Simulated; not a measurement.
System: 2,2,2-trifluoroacetaldehyde, C2HF3O, charge 0, multiplicity 1. 
Geometry from a B3LYP-D3(BJ)/def2-TZVP optimisation:
SMILES: O=CC(F)(F)F
```xyz
7

O      1.7267    -0.8687    -0.6764
C      1.1817     0.1035    -0.2544
C     -0.3170     0.1282     0.1148
F     -0.4462     0.4647     1.4121
F     -0.9157    -1.0378    -0.0890
F     -0.9367     1.0716    -0.6193
H      1.6852     1.0729    -0.0863
```
Charge 0, spin multiplicity 1.

Quantity: vertical triplet-singlet gap (E(triplet) - E(singlet); each state is the SCF solution reached for its spin), in kcal/mol. Cores are frozen in the correlated levels unless marked. Open shells are spin-unrestricted. No spin-orbit coupling. Non-relativistic. 

```csv
level,program,vertical triplet-singlet gap (kcal/mol)
SVWN5/def2-TZVPD,unnamed code,79.6
BHLYP/def2-TZVPD,unnamed code,77.5
CAM-B3LYP/def2-TZVPD,unnamed code,(withheld)
B2PLYP/def2-TZVPD,unnamed code,85.6
CCSD/aug-cc-pVDZ,unnamed code,87.0
```

Task: Some entries are withheld; supply them.

Result: 
- CAM-B3LYP/def2-TZVPD, vertical triplet-singlet gap (kcal/mol): 80.3
